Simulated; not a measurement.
Results of a calculation; reference values are marked as such.
Polarisability of neutral polonium, [Hg] 6p4, at imaginary frequency. Level of theory: non-relativistic Kohn-Sham, LDA (Slater exchange, VWN5 correlation), spin-polarised, spherical densities, point nucleus; open shells are filled with parallel spins first (spin-orbit coupling, left out, can overturn this in heavy ions); relativity is left out, which matters for an element this heavy (a radial shooting solver on a logarithmic mesh with Libxc functionals). Response by self-consistent Sternheimer equations with the Hartree and adiabatic LDA kernel.

w (hartree),alpha1(iw) (bohr^3)
0.00266,48.53
0.0143,48.43
0.0360,47.84
0.0697,46.06
0.118,42.23
0.186,35.94
0.280,27.93
0.413,19.78
0.605,12.91
0.892,7.933
1.35,4.658
2.12,2.577
3.59,1.243
6.94,0.4565
17.5,0.1072

Static values: alpha1 = 48.54 bohr^3 (7.192 angstrom^3; uncoupled 79.72). The dipole shielding factor is 1.000, as the force sum rule N/Z = 1.000 demands. Recommended static value: 44 bohr^3 (Schwerdtfeger and Nagle, 2023 table).

The run behind this needed 3.7 s of wall time on one thread (processor not recorded).
